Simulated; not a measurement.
Values are calculated unless marked as measured or tabulated.
Species: Po2+. Configuration: [Hg] 6p1.5 7s0.5 (fractional occupations, a model configuration).

Level of theory: non-relativistic Kohn-Sham, LDA (Slater exchange, VWN5 correlation), spin-polarised, spherical densities, point nucleus; open shells are filled with parallel spins first (spin-orbit coupling, left out, can overturn this in heavy ions); relativity is left out, which matters for an element this heavy (a radial shooting solver on a logarithmic mesh with Libxc functionals).

Energy parts (hartree):
part                       energy
total                 -20670.0826
kinetic                20663.6412
electron-nucleus      -49106.4414
Hartree                 8139.9642
exchange-correlation    -367.2466

Orbitals (lengths in bohr, moments of r in powers of bohr):
| orbital | occ. | eigenvalue (hartree) | <1/r> | <r^4> |
|---|---|---|---|---|
| 1s up | 1 | -3051.736 | 83.40 | 4.742e-07 |
| 1s down | 1 | -3051.735 | 83.40 | 4.742e-07 |
| 2s up | 1 | -518.0198 | 19.69 | 0.00007544 |
| 2s down | 1 | -518.0192 | 19.69 | 0.00007544 |
| 2p up | 3 | -499.5165 | 19.74 | 0.00004700 |
| 2p down | 3 | -499.5156 | 19.74 | 0.00004700 |
| 3s up | 1 | -125.5265 | 7.677 | 0.002509 |
| 3s down | 1 | -125.5257 | 7.677 | 0.002509 |
| 3p up | 3 | -116.6413 | 7.639 | 0.002199 |
| 3p down | 3 | -116.6405 | 7.639 | 0.002199 |
| 3d up | 5 | -99.99901 | 7.580 | 0.001438 |
| 3d down | 5 | -99.99820 | 7.580 | 0.001438 |
| 4s up | 1 | -29.16445 | 3.402 | 0.05293 |
| 4s down | 1 | -29.16307 | 3.402 | 0.05293 |
| 4p up | 3 | -25.22327 | 3.320 | 0.05591 |
| 4p down | 3 | -25.22182 | 3.320 | 0.05591 |
| 4d up | 5 | -17.91520 | 3.152 | 0.06258 |
| 4d down | 5 | -17.91369 | 3.152 | 0.06257 |
| 4f up | 7 | -7.94830 | 2.860 | 0.08230 |
| 4f down | 7 | -7.94671 | 2.860 | 0.08226 |
| 5s up | 1 | -5.76596 | 1.486 | 1.182 |
| 5s down | 1 | -5.76207 | 1.486 | 1.179 |
| 5p up | 3 | -4.39336 | 1.384 | 1.577 |
| 5p down | 3 | -4.38887 | 1.385 | 1.568 |
| 5d up | 5 | -2.12154 | 1.136 | 3.726 |
| 5d down | 5 | -2.11297 | 1.139 | 3.645 |
| 6s up | 1 | -1.16849 | 0.5842 | 40.22 |
| 6s down | 1 | -1.12918 | 0.5879 | 39.89 |
| 6p up | 1.5 | -0.85023 | 0.5043 | 72.49 |
| 6p down | 0 | -0.80837 | 0.5053 | 73.67 |
| 7s up | 0.5 | -0.40731 | 0.2673 | 859.0 |
| 7s down | 0 | -0.38406 | 0.2599 | 950.5 |

The highest occupied level is 7s up at -11.083 eV. The configuration is held as typed, so some empty levels lie below it. The spin density at the nucleus is 3.613 e/bohr^3 (1s -0.054, 2s 0.012, 3s 0.011, 4s -0.021, 5s -0.079, 6s -0.828, 7s 4.572).

Run time: the calculation behind this took 0.34 s on one thread (processor not recorded).
